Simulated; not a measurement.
Isolated molecules relaxed with PBE0-D4/def2-TZVP; ΔE leaves out vibrations. CCSD(T)/CBS adds triple-zeta CCSD(T) − MP2 to the extrapolated MP2 energy (def2 sets, frozen cores). This one scheme is used for every species. Double bonds are as drawn, so ΔE can hold a change between cis and trans. DFT in def2-TZVPP. B3LYP here is the variant with VWN-RPA as its local correlation; programs differ in this. One conformer a species, not always the lowest.

`NCC([SiH3])S` + `B/C=C/O` → `B/C=C/O[SiH3]` + `NCCS`  (ligand exchange at the Si–C bond)

```csv
level,ΔE (kJ/mol),difference from CCSD(T)/CBS
r2SCAN-D4,-71.8,3.7
PBE0-D4,-65.5,10.0
B3LYP-D4,-77.6,-2.1
ωB97X-V,-74.4,1.1
ωB97M-V,-71.5,4.0
B2PLYP,-83.5,-8.0
PBE,-66.1,9.4
B3LYP,-86.8,-11.3
HF/def2-TZVPP,-103.6,-28.1
CCSD/def2-TZVPP,-79.8,-4.3
CCSD(T)/def2-TZVPP,-75.4,0.1
HF/def2-QZVPP,-105.5,-30.0
MP2/def2-QZVPP,-75.6,-0.1
SCS-MP2/def2-QZVPP,-82.4,-6.9
HF/CBS(def2),-105.8,-30.3
MP2/CBS(def2),-75.0,0.5
CCSD(T)/CBS,-75.5,0
```

Largest T1 diagnostic among the species: 0.013.

From PBE to PBE0 (25 % exact exchange), in def2-TZVPP and without D4, ΔE moves by −4.2 kJ/mol. In def2-TZVPP, CCSD(T) changes the Hartree–Fock value by +28.2 kJ/mol (the triples alone add +4.4 kJ/mol) and MP2 changes it by +28.7 kJ/mol.

CCSD(T)/CBS has its own doubt, a few kJ/mol and more with outer-core shells, so smaller differences from it don't rank the levels.

Wall-clock times of runs on species here (9 to 14 atoms): PBE0-D4/def2-TZVPP single point (4 runs), 1.8 to 4.5 s each on 2 to 4 threads; CCSD(T)/def2-TZVPP single point (4 runs), 2.2 s to 7.1 min each on 2 to 4 threads, plus one NVIDIA H100 GPU for one of the runs. They ran on various AMD EPYC, Arm Neoverse and Intel Xeon processors. The hosts and some GPUs were shared, and the program was a development build.
